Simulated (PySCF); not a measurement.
**NMR data sheet: C3H10Si2**

| Quantity | Value |
| --- | --- |
| Formula | C3H10Si2 |
| SMILES | [SiH3][SiH2]C1CC1 |
| InChI | InChI=1S/C3H10Si2/c4-5-3-1-2-3/h3H,1-2,5H2,4H3 |
| Point group of the computed structure | C1 |
| Degrees of unsaturation | 1 |
| Carbon signals | 2 |
| Proton signals | 5 |

Bonds (- single, = double, # triple, : aromatic): Si1-Si2 2.310 Å, Si2-C3 1.887 Å, C3-C4 1.502 Å, C4-C5 1.492 Å, C5-C3 1.502 Å. Si1 carries H6, H7, H8; Si2 carries H9, H10; C3 carries H11; C4 carries H12, H13; C5 carries H14, H15. H13, H15 are cis to Si2 on the ring; H12, H14 are trans to Si2 on the ring.

Theory: structure optimised with GFN2-xTB, shieldings: GIAO PBE0/pcSseg-1, in PySCF 2.14 (single conformer, relativity neglected, rapidly exchanging positions averaged, isolated molecule).

δ = σ(ref) − σ, references computed at the same level: 1H (31.72 ppm), 13C (186.93 ppm), 29Si (349.16 ppm) against TMS.

| carbon | δC, type | δH (multiplicity) | HMBC from (2–3 bonds) | span of the C tensor (ppm) |
| --- | --- | --- | --- | --- |
| C3 | -6.6, CH | -0.35 (m) | H9/H10, H6/H7/H8, H12/H14, H13/H15 | 60 |
| C4/C5 | 5.8, CH2 | H12 0.74 (m); H13 0.22 (m) | H9/H10, H12/H14, H13/H15, H11 | 63 |

Other nuclei:
| atoms | nucleus | environment | δ (ppm) | σ (ppm) |
| --- | --- | --- | --- | --- |
| H9/H10 | 1H | hydrogen on a silicon bonded to C, Si | 3.80 | 27.92 |
| H6/H7/H8 | 1H | hydrogen on a silicon bonded to Si | 3.44 | 28.28 |
| Si2 | 29Si | silicon bonded to C, Si, 2 H | -60.5 | 409.6 |
| Si1 | 29Si | silicon bonded to Si, 3 H | -121.0 | 470.2 |

Carbon types of the structure: 1 × CH, 2 × CH2, leaving 5 H on heteroatoms. δC 5.8, -6.6: three-membered-ring carbon; carbons of three-membered rings are unusually shielded. δH 3.80: hydrogen on a silicon bonded to C, Si. δH 3.44: hydrogen on a silicon bonded to Si. δH 0.74, 0.22, -0.35: hydrogen on a three-membered-ring carbon; cyclopropane-type protons are shielded by the ring.

Shifts are as computed. Against solution values, carbons near 30 ppm lie about +3 ppm off and those near 130 ppm about +5 ppm. Of 1211 compounds with measured shifts, 218 miss one by over three times the rms of a fit or turn the order of signals round; such compounds aren't used in these exercises. No couplings were computed; multiplicities are counted from neighbouring protons, with m where these are inequivalent, close in shift, in a saturated or five-membered ring or joined by F or P, and br s for small geminal =CH2 splittings.

Run time: the PBE0/pcSseg-1 NMR shielding run behind this (15 atoms in its input) took 14 s of wall time on one thread (processor not recorded).
